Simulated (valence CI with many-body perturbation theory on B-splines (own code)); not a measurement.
The numbers below are computed, except where a source is named.
Hyperfine factors and g values of Og LXXX

Method: valence CI with perturbative core correlation (CI+MBPT): three valence electrons over a frozen Dirac-Fock core [Kr], radial functions for each j: 9 s, 9 p, 10 d, 8 f, 5 g, 3 h, 1 i, with the one-electron correlation potential Σ1, the two-electron term Σ2, the three-electron term Σ3, Breit, model QED; selected CI, second order for the rest (own B-spline code, finite nucleus).

No measured spectrum was set against this ion. As an estimate, large intervals hold to a few tenths of a per cent, small ones and those within an open d or f shell to about a per cent. Only levels of the ground parity were solved; by the run's estimate the other parity begins above the list, which can be wrong where configurations are misplaced. The start configuration was taken from a lighter ion of the sequence.

A/g_I is the dipole constant over the nuclear g factor μ/I (μ in nuclear magnetons, uniformly magnetised nucleus), B/Q the quadrupole constant per barn. Both hold the static response of the core; the bare values leave it out. Large factors of s and p1/2 electrons are usually good to 5 to 10 %; those of open d and f shells near neutrality can be off by tens of per cent, and small factors of p3/2, d and f electrons come from cancelling terms and can be off by a factor of two or in sign, in half-filled shells by more. B is blank for J = 1/2, where it vanishes, and for nearly pure S terms. Energies count from the lowest level.

Levels are named by their leading jj configuration (3d3/2^4 stands for four electrons in 3d with j = 3/2), which in mixed levels can hold well under half, so a name can repeat and another be missing. Letters in brackets count levels of one name in rising energy.

| Level | E (cm⁻¹) | g | A/g_I (MHz) | A/g_I bare | B/Q (MHz/b) | B/Q bare |
| --- | --- | --- | --- | --- | --- | --- |
| (4d3/2^3) J=3/2 | 0 | 0.767 | 193000 | 194000 | -169000 | -164000 |
| (4d3/2^2 4d5/2) J=5/2 [a] | 1621200 | 1.058 | 102000 | 106000 | -97200 | -95000 |
| (4d3/2^2 4d5/2) J=3/2 | 1652800 | 1.138 | 79000 | 83900 | -15100 | -14300 |
| (4d3/2^2 4d5/2) J=9/2 | 1680900 | 1.012 | 119000 | 123000 | 152000 | 144000 |
| (4d3/2^2 4d5/2) J=7/2 | 1687300 | 1.021 | 116000 | 119000 | 67500 | 63800 |
| (4d3/2^2 4d5/2) J=1/2 | 1687500 | 1.745 | -113000 | -103000 |  |  |
| (4d3/2^2 4d5/2) J=5/2 [b] | 1838600 | 1.181 | 66100 | 71400 | 264000 | 253000 |

Cost: the calculation behind this took 40 s of wall time on one thread of Arm Neoverse V2. The host was shared with other jobs, which can slow a run.
